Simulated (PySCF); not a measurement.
Intended: C₄H₁₀Zn (SMILES C[CH2][Zn][CH2]C), singlet, at a GFN2-xTB geometry (such geometries of metal compounds can be far from the true shape), B3LYP/3-21G in PySCF.

The PySCF input:
```python
from pyscf import gto, scf, dft

mol = gto.M(
    atom='''
Zn   -0.30746635    0.04716029    0.62768990
C     1.31390756   -1.19685824    0.96147938
C     1.90057200   -1.54116347   -0.40799597
H     1.05371279   -2.12216509    1.47556822
H     2.08550385   -0.71498622    1.56321157
H     2.21105267   -0.64433962   -0.94464031
H     1.17887263   -2.07575537   -1.02592346
H     2.77961763   -2.18124983   -0.30053390
C    -1.48661245    1.23677694   -0.58987469
C    -0.76352145    1.35347508   -1.93213218
H    -1.64678273    2.23759983   -0.18841351
H    -2.47552791    0.80937270   -0.75924929
H    -0.62076556    0.37589875   -2.39316623
H     0.21393698    1.82253568   -1.81723591
H    -1.34170370    1.96489878   -2.62917367
''',
    basis='3-21g',
    verbose=4,
)

mf = dft.RKS(mol)
mf0 = mf
mf = mf0.density_fit(auxbasis='def2-universal-jkfit')
mf0.xc = 'b3lyp'
mf.kernel()
mf.analyze()
```

It wrote (shortened):

```
PySCF version 2.14.0

[INPUT] verbose = 4
[INPUT] num. atoms = 15
[INPUT] num. electrons = 64
[INPUT] charge = 0
[INPUT] spin (= nelec alpha-beta = 2S) = 0
[INPUT] symmetry False subgroup None
[INPUT] Mole.unit = angstrom
[INPUT] Symbol           X                Y                Z      unit          X                Y                Z       unit  Magmom
[...]
nuclear repulsion = 317.999971833604
number of shells = 51
number of NR pGTOs = 144
number of NR cGTOs = 83
basis = 3-21g
ecp = {}

******** <class 'pyscf.df.df_jk.DFRKS'> ********
method = DFRKS
initial guess = minao
damping factor = 0
level_shift factor = 0
DIIS = <class 'pyscf.scf.diis.CDIIS'>
diis_start_cycle = 1
diis_space = 8
diis_damp = 0
SCF conv_tol = 1e-09
SCF conv_tol_grad = None
SCF max_cycles = 50
direct_scf = False
XC library pyscf.dft.libxc version 7.1.2
    S. Lehtola, C. Steigemann, M. J. T. Oliveira, and M. A. L. Marques,  SoftwareX 7, 1–5 (2018)
XC functionals = LDA,VWN
    P. A. M. Dirac,  Math. Proc. Cambridge Philos. Soc. 26, 376 (1930)
    F. Bloch,  Z. Phys. 57, 545 (1929)
    S. H. Vosko, L. Wilk, and M. Nusair,  Can. J. Phys. 58, 1200 (1980)
radial grids:
    Treutler-Ahlrichs [JCP 102, 346 (1995); DOI:10.1063/1.469408] (M4) radial grids

becke partition: Becke, JCP 88, 2547 (1988); DOI:10.1063/1.454033
pruning grids: <function nwchem_prune>
grids dens level: 3
symmetrized grids: False
atomic radii adjust function: <function treutler_atomic_radii_adjust>
small_rho_cutoff = 0
Set gradient conv threshold to 3.16228e-05
Initial guess from minao.
tot grids = 175192
init E= -1922.1191941273
[...]
cycle= 1 E= -1923.56670199623  delta_E= -1.45  |g|= 0.704  |ddm|= 3.33
[...]
cycle= 2 E= -1923.29938045863  delta_E= 0.267  |g|= 1.19  |ddm|= 2.18
[...]
cycle= 3 E= -1923.70671756421  delta_E= -0.407  |g|= 0.132  |ddm|= 1.42
[...]
cycle= 4 E= -1923.70845090884  delta_E= -0.00173  |g|= 0.0521  |ddm|= 0.165
[...]
cycle= 5 E= -1923.70875834742  delta_E= -0.000307  |g|= 0.00822  |ddm|= 0.0659
[...]
cycle= 6 E= -1923.70878425271  delta_E= -2.59e-05  |g|= 0.00187  |ddm|= 0.0177
[...]
cycle= 7 E= -1923.70878490759  delta_E= -6.55e-07  |g|= 0.000661  |ddm|= 0.00214
[...]
cycle= 8 E= -1923.70878501241  delta_E= -1.05e-07  |g|= 7.97e-05  |ddm|= 0.000927
[...]
cycle= 9 E= -1923.70878501457  delta_E= -2.16e-09  |g|= 2.4e-05  |ddm|= 0.000147
[...]
cycle= 10 E= -1923.70878501468  delta_E= -1.07e-10  |g|= 1.57e-05  |ddm|= 4.7e-05
[...]
Extra cycle  E= -1923.70878501433  delta_E= 3.52e-10  |g|= 3.68e-05  |ddm|= 6.04e-05
converged SCF energy = -1923.70878501433
**** SCF Summaries ****
Total Energy =                       -1923.708785014329806
Nuclear Repulsion Energy =             317.999971833604377
One-electron Energy =                -3316.705639445378438
Two-electron Energy =                 1074.996882597444255
Two-electron Coulomb Energy =         1166.967071138660458
DFT Exchange-Correlation Energy =      -91.970188541216189
HOMO-LUMO gap [eV] =                     3.911244867430210
**** MO energy ****
[...]
 ** Mulliken pop on meta-lowdin orthogonal AOs  **
 ** Mulliken pop  **
 ** Mulliken atomic charges  **
charge of    0Zn =      0.96251
charge of    1C =     -0.67352
charge of    2C =     -0.33838
charge of    3H =      0.10532
charge of    4H =      0.10466
charge of    5H =      0.10461
charge of    6H =      0.10456
charge of    7H =      0.11149
charge of    8C =     -0.67353
charge of    9C =     -0.33843
charge of   10H =      0.10519
charge of   11H =      0.10484
charge of   12H =      0.10483
charge of   13H =      0.10434
charge of   14H =      0.11152
Dipole moment(X, Y, Z, Debye): -0.09272,  0.00877,  0.18079
```

### Question
Diagnose this run.

### Answer
xc was set on the first object after density_fit() had made a second one. The run ends without an error, but with the wrong result: -1923.70879 Eh against -1928.16868 Eh for the correct input (4.46 Eh). Signs: functional in use LDA,VWN in place of b3lyp. Mend: set xc ahead of density_fit(), or drop density fitting, as in the change below; the B3LYP energy quoted here was computed without it.
```diff
 mf = dft.RKS(mol)
-mf0 = mf
-mf = mf0.density_fit(auxbasis='def2-universal-jkfit')
-mf0.xc = 'b3lyp'
+mf.xc = 'b3lyp'
 mf.kernel()
```
